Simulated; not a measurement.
Reactions of `C[Si](N)(O)Br`.

Calculated with an electronic-structure code (gas phase, PBE0-D4/def2-TZVP geometries, no zero-point term in ΔE). CCSD(T)/CBS is the MP2 limit (def2-TZVPP, def2-QZVPP) plus CCSD(T) − MP2 in def2-TZVPP, frozen cores. This one scheme is used for every species. Functionals use def2-TZVPP. def2 core potentials past Kr. For Br, Cd, Sc, Sn, W outer-core shells are correlated without core-valence functions, which leaves a few kJ/mol of doubt a bond. Scalar relativity is left out up to krypton. Each species was taken in one conformer, which may not be the lowest.

```tsv
reaction	HF/CBS(def2) (eV)	B2PLYP (eV)	ωB97X-V (eV)	ωB97M-V (eV)
`C[Si](N)(O)Br` + `C[O][Sc]([OH])[Cl]` → `C[Si](O)(Cl)Br` + `C[O][Sc]([NH2])[OH]`	1.14	0.92	0.92	0.91
`C[Si](N)(O)Br` + `OCBF` → `COCBF` + `N[SiH](O)Br`	0.89	1.00	1.00	1.06
`C[Si](N)(O)Br` + `CCCCF` → `C[Si](N)(O)F` + `CCCCBr`	-0.82	-0.85	-0.77	-0.79
`C[Si](N)(O)Br` + `CO[SiH](Cl)OC` → `CO[Si](C)(O)Br` + `CO[SiH](N)Cl`	-0.01	-0.04	-0.05	-0.05
`C[Si](N)(O)Br` + `C[O][Sn][Cl]` → `CO[Si](C)(N)O` + `[Cl][Sn][Br]`	-1.01	-0.76	-0.73	-0.76
`C[Si](N)(O)Br` + `CC(O)O` → `C[SiH](N)Br` + `OCC(O)O`	1.98	1.95	1.88	1.93
`C[Si](N)(O)Br` + `[CH2]1[CH2][AlH]1` → `C[SiH](N)O` + `[Br][Al]1[CH2][CH2]1`	-0.51	-0.47	-0.40	-0.38
`C[Si](N)(O)Br` + `N[SiH](Cl)Cl` → `C[Si](N)(O)Cl` + `N[SiH](Cl)Br`	0.01	0.01	0.01	0.02
`C[Si](N)(O)Br` + `[CH3][Cd][NH2]` → `C[Si](C)(N)O` + `[NH2][Cd][Br]`	-0.90	-0.53	-0.59	-0.56
`C[Si](N)(O)Br` + `[O]=[W](=[O])([OH])[F]` → `C[O][W](=[O])(=[O])[F]` + `N[SiH](O)Br`	0.83	0.94	0.97	1.04
```

Give the CCSD(T)/CBS values in the same order. (An estimate is asked.)

The calculation gave: 0.90, 1.07, -0.88, -0.04, -0.73, 1.97, -0.42, 0.01, -0.55, 1.02 eV.

Largest T1 diagnostic: 0.023, for `[O]=[W](=[O])([OH])[F]`.

Wall times of runs on species here (3 to 15 atoms): PBE0-D4/def2-TZVPP single point (30 runs), 1.1 to 14 s each on 2 to 4 threads, plus one NVIDIA H100 GPU for 6 of the runs; PBE0-D4/def2-TZVP vibrational analysis (22 runs), 18 s to 5.1 min each on 2 to 4 threads, plus one NVIDIA H100 GPU for 2 of the runs. They ran on various AMD EPYC, Arm Neoverse and Intel Xeon processors (where recorded). Some hosts and some GPUs were shared with other jobs. The program was a development build.
